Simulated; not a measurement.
Isoelectronic series with 46 electrons, each ion in its NIST ground configuration. Method: scalar-relativistic Kohn-Sham, r2SCAN, spin-polarised, spherical densities, finite nucleus; meta-GGA in the generalised Kohn-Sham scheme; Fermi nuclear charge, rms radius of each element as measured or else 0.836 A^(1/3) + 0.57 fm; computed with a radial shooting solver on a logarithmic mesh with Libxc functionals. Total energies (hartree) and orbital eigenvalues (Ry) (* marks an orbital that is empty in some or all of the ions):

ion	configuration	E (hartree)	4f*	4d	4p	4s	3d
U46+	[Kr] 4d10	-26592.4615	-165.1140	-189.1205	-214.8365	-241.7380	-417.4897
Np47+	[Kr] 4d10	-27300.2766	-171.7986	-196.3264	-222.8156	-250.9889	-431.4811
Pu48+	[Kr] 4d10	-28019.1169	-178.6098	-203.6653	-230.9478	-260.4397	-445.7070
Am49+	[Kr] 4d10	-28751.1488	-185.5471	-211.1367	-239.2330	-270.1143	-460.1654
Cm50+	[Kr] 4d10	-29496.5432	-192.6104	-218.7409	-247.6722	-280.0166	-474.8568
Bk51+	[Kr] 4d10	-30254.3862	-199.8001	-226.4785	-256.2667	-290.1389	-489.7828
Cf52+	[Kr] 4d10	-31025.2186	-207.1161	-234.3496	-265.0171	-300.4887	-504.9432
Es53+	[Kr] 4d10	-31809.6417	-214.5583	-242.3543	-273.9242	-311.0747	-520.3380
Fm54+	[Kr] 4d10	-32607.5077	-222.1268	-250.4929	-282.9891	-321.8973	-535.9680
Md55+	[Kr] 4d10	-33419.5779	-229.8216	-258.7656	-292.2126	-332.9671	-551.8330
No56+	[Kr] 4d10	-34245.9014	-237.6427	-267.1727	-301.5956	-344.2870	-567.9336
Lr57+	[Kr] 4d10	-35086.2694	-245.5903	-275.7145	-311.1394	-355.8568	-584.2706
Rf58+	[Kr] 4d10	-35941.9547	-253.6641	-284.3910	-320.8445	-367.6936	-600.8434
Db59+	[Kr] 4d10	-36812.8239	-261.8643	-293.2027	-330.7120	-379.7985	-617.6528
Sg60+	[Kr] 4d10	-37699.2204	-270.1910	-302.1497	-340.7432	-392.1781	-634.6992
Bh61+	[Kr] 4d10	-38601.5050	-278.6441	-311.2324	-350.9388	-404.8394	-651.9828
Hs62+	[Kr] 4d10	-39520.3255	-287.2237	-320.4509	-361.3001	-417.7930	-669.5039
Mt63+	[Kr] 4d10	-40454.5522	-295.9301	-329.8060	-371.8285	-431.0274	-687.2642
Ds64+	[Kr] 4d10	-41406.1568	-304.7631	-339.2974	-382.5246	-444.5701	-705.2626

Run times: 19 timed runs behind this took 0.19 to 0.21 s of wall time each (median 0.19 s), on one thread (processor not recorded).
